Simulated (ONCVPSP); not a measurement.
# Cutoff test, Lr (Z = 103), ONCV

Lr, optimised norm-conserving Vanderbilt (ONCV), made with ONCVPSP 4.0.1 (LDA (Perdew-Wang 92), fully relativistic). Core [Xe] 4f14 5d10, reference 5f14 6s2 6p6 7s2 7p0.5 (charge +0.5). Waves: 6s+7s: rc 1.95 bohr, ncon 3, nbas 7, qcut 8.1 1/bohr, 2 projectors; 6p+7p: rc 2.40 bohr, ncon 4, nbas 8, qcut 5.2 1/bohr, 2 projectors; d scattering state at 0.39 Ha: rc 2.50 bohr, ncon 5, nbas 8, qcut 4.3 1/bohr, 3 projectors, debl 2.3 Ha; 5f: rc 1.30 bohr, ncon 3, nbas 7, qcut 12.2 1/bohr, 2 projectors, debl 4 Ha. Local part: polynomial inside 1.05 bohr (lpopt 3, dvloc0 0 Ha). Core correction: polynomial model core, fcfact 0.45.

Open shells are filled in proportion to 2j + 1.

In the d channel the program set the typed energies aside and used 0.050, 2.350, 4.650 Ha (j = l + 1/2; the other j can differ).

Q: For each optimised wave give the share of its norm inside rc, the residual kinetic energy above qcut (Ha) and the cutoffs (Ha) for errors of 10, 1, 0.1 and 0.01 mHa per electron.

A:

| wave | norm inside rc | residual KE | 10 mHa | 1 mHa | 0.1 mHa | 0.01 mHa |
| --- | --- | --- | --- | --- | --- | --- |
| 6s | 0.967 | 2.0e-08 | 15.8 | 20.2 | 23.8 | 26.7 |
| 7s | 0.088 | 8.2e-09 | 12.8 | 18.0 | 22.2 | 25.5 |
| 6p j=3/2 | 0.920 | 1.7e-06 | 5.1 | 6.6 | 7.8 | 10.6 |
| 7p j=3/2 | 0.041 | 2.4e-06 | 3.6 | 5.2 | 7.0 | 11.5 |
| 6p j=1/2 | 0.981 | 5.4e-06 | 7.9 | 10.0 | 11.6 | 13.7 |
| 7p j=1/2 | 0.086 | 8.9e-07 | 5.8 | 8.1 | 10.2 | 11.6 |
| d projector 1 j=5/2 | 0.112 | 1.2e-05 | 4.1 | 6.2 | 7.9 | 9.6 |
| d projector 2 j=5/2 | 0.209 | 4.0e-04 | 6.7 | 8.2 | 16.7 | 35.9 |
| d projector 3 j=5/2 | 0.120 | 1.5e-03 | 8.5 | 10.4 | 31.3 | 56.8 |
| d projector 1 j=3/2 | 0.551 | 1.4e-04 | 5.7 | 7.7 | 9.6 | 17.4 |
| d projector 2 j=3/2 | 0.226 | 1.3e-03 | 7.3 | 9.7 | 16.9 | 26.4 |
| d projector 3 j=3/2 | 0.123 | 3.2e-03 | 8.7 | 10.1 | 45.6 | 58.5 |
| 5f j=7/2 | 0.790 | 1.4e-05 | 54.1 | 62.4 | 68.5 | 83.1 |
| f projector 2 j=7/2 | 0.069 | 2.8e-05 | 52.4 | 62.6 | 70.0 | 94.0 |
| 5f j=5/2 | 0.814 | 1.6e-05 | 54.8 | 62.8 | 69.0 | 90.0 |
| f projector 2 j=5/2 | 0.070 | 3.3e-05 | 53.1 | 63.1 | 70.5 | 105.5 |

The occupied waves need 63 Ha and 69 Ha for 1 and 0.1 mHa. Note: ghosts flagged at negative energy: s at -82.6 eV; GHOST(+) flagged for p3/2 at 26.4 eV, p1/2 at 97.7 eV, d5/2 at 261.9 eV, d3/2 at 292.6 eV. A true bound ghost makes a file unfit for plane-wave use.

Cost: the ONCVPSP run behind this needed 16 s (wall time) on one thread (processor not recorded).
